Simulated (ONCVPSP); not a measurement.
Logarithmic derivatives: cerium, ONCV

* Element: Ce
* Generator: ONCVPSP 4.0.1
* Type: optimised norm-conserving Vanderbilt (ONCV)
* Functional: PBE
* Relativity: scalar-relativistic
* Frozen core: [Kr]
* Valence charge: 22
* Reference configuration: 4d10 4f1 5s2 5p6 5d1.5 6s1.5
* Partial waves: 5s+6s: rc 2.10 bohr, ncon 4, nbas 7, qcut 5.2 1/bohr, 2 projectors; 5p: rc 2.65 bohr, ncon 4, nbas 8, qcut 6.6 1/bohr, 3 projectors, debl 2.4 Ha; 4d+5d: rc 1.05 bohr, ncon 4, nbas 9, qcut 12.5 1/bohr, 2 projectors; 4f: rc 1.05 bohr, ncon 4, nbas 9, qcut 11.6 1/bohr, local
* Local potential: the f channel
* Core correction: polynomial model core, fcfact 0.5

The phase is arctan(r·R′/R) of the radial function R(r), unwrapped; energies in Ha, scanned from -6 to 5 Ha. A pole is an energy at which the radial function vanishes at the test radius. The pseudo phase is shifted by a multiple of π to meet the all-electron one at the reference energy, and phase errors are pseudo minus all-electron; the curves can meet again beyond the range given. Levels narrower than the energy grid can be missing from the lists of poles. Where the grid stepped over a known ghost or core level, its pole and its step of π were put in at the level’s energy.

Task: For each channel, where are the poles, and over which energies does the pseudopotential scatter like the atom?

Result:

| channel | radius (bohr) | reference energy (Ha) | poles, all-electron | poles, pseudo | unbroken range about the reference energy with phases within 0.05 rad | phase error 1 Ha above the reference energy (rad) |
| --- | --- | --- | --- | --- | --- | --- |
| s | 2.13 | -0.13 | -0.93 | -0.93, 1.94 | below 1.3 | -0.003 |
| p | 2.69 | -0.83 | -0.60, 2.94 | -3.13, -0.60, 2.94 | above -3.1 | -0.000 |
| d | 1.07 | -0.09 | -2.18 | -2.18 | the whole range | -0.000 |
| f | 1.07 | -0.17 | 2.20 | 2.70 | -1.3 to 2.5 | +0.013 |

Note: ghosts flagged at negative energy: s at -712.5 eV, p at -85.3 eV; GHOST(+) flagged for s at 53.9 eV. A true bound ghost makes a file unfit for plane-wave use.

Phases in the p channel:

```tsv
E (Ha)	all-electron	pseudo
-5.96	1.444	4.586
-5.40	1.436	4.578
-4.84	1.426	4.568
-4.28	1.414	4.555
-3.72	1.398	4.539
-3.16	1.376	4.517
-2.60	1.342	1.342
-2.04	1.281	1.281
-1.48	1.106	1.106
-0.92	-1.025	-1.025
-0.36	-1.701	-1.701
0.20	-1.973	-1.973
0.76	-3.056	-3.056
1.32	-4.324	-4.324
1.88	-4.561	-4.561
2.44	-4.656	-4.656
3.00	-4.718	-4.718
3.56	-4.774	-4.774
4.12	-4.850	-4.850
4.68	-5.026	-5.027
```

Time and hardware: the ONCVPSP run behind this needed 4.7 s of wall time on one thread (processor not recorded).
